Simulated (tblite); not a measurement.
C5H8N2O2Si.
Z-matrix (Å and degrees, GFN2-xTB geometry), rows numbered from 1:
```
C 
C   1  1.3278
C   2  1.4414  1  122.99
N   3  1.3037  2  126.09  1  -179.06
C   4  1.3618  3  102.85  2   179.82
O   5  1.3113  4  121.38  3  -179.88
C   6  1.4302  5  115.47  4   179.82
Si  7  1.9083  6  105.08  5   179.85
N   5  1.3131  4  113.36  3     0.09
O   3  1.3405  2  121.56  1     0.85
H   1  1.0756  2  121.44  3  -179.87
H   1  1.0770  2  121.31  3     0.13
H   2  1.0789  1  122.96  3  -179.86
H   7  1.0938  6  109.19  5   -58.27
H   7  1.0936  6  109.20  5    57.96
H   8  1.4606  7  108.27  6    60.76
H   8  1.4639  7  107.19  6  -179.47
H   8  1.4602  7  108.31  6   -59.64
```

Computed with GFN2-xTB (tblite): harmonic, unscaled wavenumbers at the GFN2-xTB geometry, gas phase. Errors from tens to a few hundred cm⁻¹ against measured bands are possible. Modes of hydrogen on silicon can be 10 to 20 % off. One conformer, not necessarily the lowest.

Harmonic wavenumbers (cm⁻¹): 27.3, 69.7, 81.3, 88.6, 134.4, 167.9, 222.1, 228.4, 354.2, 359.7, 511.8, 525.1, 564.2, 566.1, 653.9, 707.3, 743.1, 744.6, 758.4, 773.5, 778.5, 781.3, 789.6, 904.8, 996.3, 1008.0, 1017.9, 1027.6, 1060.7, 1118.9, 1187.0, 1248.7, 1259.6, 1273.2, 1355.7, 1388.4, 1474.1, 1534.5, 1575.7, 1669.2, 2271.9, 2298.0, 2302.2, 2924.5, 2950.3, 3103.4, 3114.0, 3149.0.

A = 6126, B = 440.3, C = 413.8 MHz; mass 156.036 u (most abundant isotopes); point group Cs, symmetry number 1.

Question: Zero-point energy?

Answer: Half the sum of the wavenumbers: 26922 cm⁻¹ = 322.06 kJ/mol.

Question: Entropy at 273.15 K, 1 bar (ideal gas, RRHO, classical rotation)?

Answer: Translation 170.02, rotation 124.61, vibration 132.97: S = 427.6 J/(mol K).

Question: And Cp and H(273.15 K) − H(0)?

Answer: Cp = 161.78 J/(mol K), of which vibrations give 128.52 (their classical limit is 48 R = 399.1); H(273.15 K) − H(0) = 27.31 kJ/mol without the zero-point energy, 18.23 from vibrations.

Question: Which modes carry the vibrational entropy at 273.15 K?

Answer: 27.3 cm⁻¹: 24.45; 69.7 cm⁻¹: 16.69; 81.3 cm⁻¹: 15.43; 88.6 cm⁻¹: 14.73; 134.4 cm⁻¹: 11.36; 167.9 cm⁻¹: 9.60 J/(mol K); the other 42 give 40.72 together.

Question: Blend soft modes into free rotors: weight 1/[1 + (100 cm⁻¹/ν̃)⁴] for the oscillator and the rest for a rotor with moment μB/(μ + B), μ = h/(8π²ν), B = 10⁻⁴⁴ kg m². What vibrational entropy results?

Answer: 118.76 J/(mol K) in place of 132.97, which changes −T·S at 273.15 K by +3.88 kJ/mol.

Question: What must be added to the electronic energy to get the Gibbs energy at 273.15 K and 1 bar?

Answer: ZPE + [H(273.15 K) − H(0)] − T·S = 322.06 + 27.31 − 116.80 = 232.57 kJ/mol.

Question: How do the functions run with temperature in this model?

Answer: 
| T (K) | S (J/(mol K)) | Cp (J/(mol K)) | H − H(0) (kJ/mol) | G − H(0) (kJ/mol) | ln q(vib) |
| --- | --- | --- | --- | --- | --- |
| 150 | 349.3 | 106.0 | 10.89 | -41.51 | 4.24 |
| 250 | 413.8 | 151.0 | 23.69 | -79.75 | 7.28 |
| 298.15 | 442.3 | 173.2 | 31.50 | -100.36 | 8.70 |
| 400 | 499.3 | 215.9 | 51.38 | -148.35 | 11.64 |
| 600 | 599.5 | 277.6 | 101.19 | -258.48 | 17.23 |
| 900 | 723.5 | 332.8 | 193.56 | -457.63 | 24.95 |

q(vib) and H(0) count from the zero-point level.

Hindered rotation and anharmonicity are outside this model. Other conformers, if any are populated, would add a mixing term that is left out.

The GFN2-xTB harmonic vibrations run behind this (18 atoms in its input) needed 1.3 s of wall time on one thread of Arm Neoverse N1. The host was shared with other jobs.
